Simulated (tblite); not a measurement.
Computed with GFN2-xTB (tblite): harmonic, unscaled wavenumbers at the GFN2-xTB geometry, gas phase. Errors from tens to a few hundred cm⁻¹ against measured bands are possible. One conformer each. Thermal functions are those of the rigid rotor and harmonic oscillator, without mixing of conformers.

Task: Order these by their zero-point energy, highest first (kJ/mol).
A. `C[C@@H]1CCCN(C2CC2)N1`
B. `CCCC[N+](=O)[O-]`
C. `C1N(N(CC)CC1)C1CC1`
D. `CCOc1ccc(N)s1`
E. `N#C[C@@]12CCC[C@]1(C#N)O2`

Result: A (609.7), C (606.7), D (367.2), B (351.4), E (307.1).

```csv
SMILES,atoms,mass (u),symmetry number,modes under 300 cm⁻¹,ZPE (kJ/mol),S translation (J/(mol K)),S rotation,S vibration,S,Cp
C[C@@H]1CCCN(C2CC2)N1,26,140.13,1,7,609.7,181.2,130.6,214.0,525.8,291.4
CCN1CCCN1C1CC1,26,140.13,1,7,606.7,181.2,130.6,239.8,551.7,292.2
CCOc1ccc(N)s1,18,143.04,1,7,367.2,181.5,129.6,205.6,516.7,233.0
CCCC[N+](=O)[O-],16,103.06,1,5,351.4,177.4,122.0,153.7,453.1,185.2
N#C[C@@]12CCC[C@]1(C#N)O2,16,134.05,1,5,307.1,180.7,128.7,164.9,474.3,210.2
```

Entropies and Cp are for 500 K and 1 bar.

Of two of the runs behind this (GFN2-xTB harmonic vibrations; inputs of 18 to 26 atoms), the shorter took 0.59 s of wall time and the longer 1.3 s, on one thread of Arm Neoverse V1 or Intel Xeon 6975P-C. The hosts were shared, so the times are rough.
